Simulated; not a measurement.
Effect of the nuclear size on neutral dubnium, [Rn] 5f14 6d3 7s2. Method: Dirac Kohn-Sham, relativistic LDA (MacDonald-Vosko exchange, VWN5 correlation), spin-unpolarised, spherical densities, finite nucleus; open shells are shared between the two j in proportion to 2j + 1; Fermi nuclear charge, rms radius 5.96 fm; computed with a radial shooting solver on a logarithmic mesh with Libxc functionals. The rms radius is varied about that value; shifts are against it.

\begin{tabular}{lrrrrrrrrr}
rms radius (fm) & total energy shift (eV) & density at nucleus (e/bohr^3) & 1s1/2 shift (meV) & 2s1/2 shift (meV) & 6s1/2 shift (meV) & 6p1/2 shift (meV) & 7s1/2 shift (meV) & 6d5/2 shift (meV) & 7p1/2 (empty) shift (meV) \\ \hline
5.2388 & -295 & 2.033e+07 & -108000 & -21100 & -83.1 & -4.67 & -6.62 & 3.38 & 0.933 \\
5.6917 & -111 & 1.906e+07 & -40500 & -7910 & -31.2 & -1.76 & -2.48 & 1.27 & 0.350 \\
5.9599 & 0 & 1.839e+07 & 0.000 & 0.000 & 0.000 & 0.000 & 0.000 & 0.000 & 0.000 \\
6.2877 & 137 & 1.763e+07 & 50100 & 9770 & 38.5 & 2.19 & 3.06 & -1.57 & -0.432 \\
7.0327 & 453 & 1.615e+07 & 166000 & 32400 & 127 & 7.30 & 10.1 & -5.20 & -1.43 \\
\end{tabular}

Slopes of the eigenvalues against <r^2> in GHz/fm^2, as finite differences over the two radii next to the reference (eigenvalue slopes, not the field-shift constants of lines): 1s1/2 3070000, 2s1/2 599000, 6s1/2 2360, 6p1/2 134, 7s1/2 188, 6d5/2 -96.1, 7p1/2 (empty) -26.5.

Timing: 5 timed runs behind this took 0.31 s of wall time each, on one thread (processor not recorded).
